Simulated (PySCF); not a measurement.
## Spinor energies of Np⁶⁶⁺ (neptunium, charge +66)

Start: [Ar] 3d9; 3d3/2 filled at m_j = -3/2, -1/2, +1/2, +3/2; 3d5/2 filled at m_j = -3/2, -1/2, +1/2, +3/2, +5/2. Calculated with PySCF 2.14 in an even-tempered Gaussian basis (15 s from 23 bohr⁻², ratio 2.8; 13 p from 29 bohr⁻², ratio 2.8; 8 d from 29 bohr⁻², ratio 2.8; 3 f from 100 bohr⁻², ratio 3): generalised Hartree-Fock with the X2C-1e Hamiltonian and a Gaussian nucleus; one run each with spin-orbit coupling (SO) switched off, then screened by Boettger's factors.

| spinor shell | electrons | ε, spin-free (eV) | ε, screened SO (eV) | weight of nominal j (screened SO) | rms radius, screened SO (bohr) |
| --- | --- | --- | --- | --- | --- |
| 1s1/2 | 2 | -123887.2 | -123805.5 | 1.000 | 0.0150 |
| 2s1/2 | 2 | -26943.3 | -26917.7 | 1.000 | 0.0607 |
| 2p1/2 | 2 | -23118.8 | -26127.5 | 1.000 | 0.0508 |
| 2p3/2 | 4 | -23118.8 | -22056.8 | 1.000 | 0.0603 |
| 3s1/2 | 2 | -9852.7 | -9845.4 | 1.000 | 0.152 |
| 3p1/2 | 2 | -8760.5 | -9506.0 | 1.000 | 0.144 |
| 3p3/2 | 4 | -8760.5 | -8489.4 | 1.000 | 0.162 |
| 3d3/2 | 4 | -7871.3 | -7994.5 | 0.999 | 0.139 |
| 3d5/2 | 5 | -7871.3 | -7786.5 | 0.999 | 0.143 |

```csv
quantity,spin-free,screened SO
E (hartree),-24658.35080,-24748.22093
M_J,5/2,5/2
⟨J²⟩,8.750,8.750
⟨L²⟩,6.000,6.177
⟨S²⟩,0.750,0.927
```

Each row is a mean over spinors that exchange with the open shell spreads.

Breit and QED terms are absent; they matter most for the inner s and p1/2 levels.

Densities and radii are taken from the X2C orbitals without a picture-change correction, which distorts them close to the nucleus.

Without spin-orbit coupling the j labels of p, d and f shells carry no meaning; the spin-free column gives the mean over the occupied spinors of each nl shell.

Timing: two timed runs behind this needed 5.3 s of wall time each, on one thread of Arm Neoverse V1. The hosts were shared with other jobs. Work shared with other runs, such as the integrals, isn't counted.
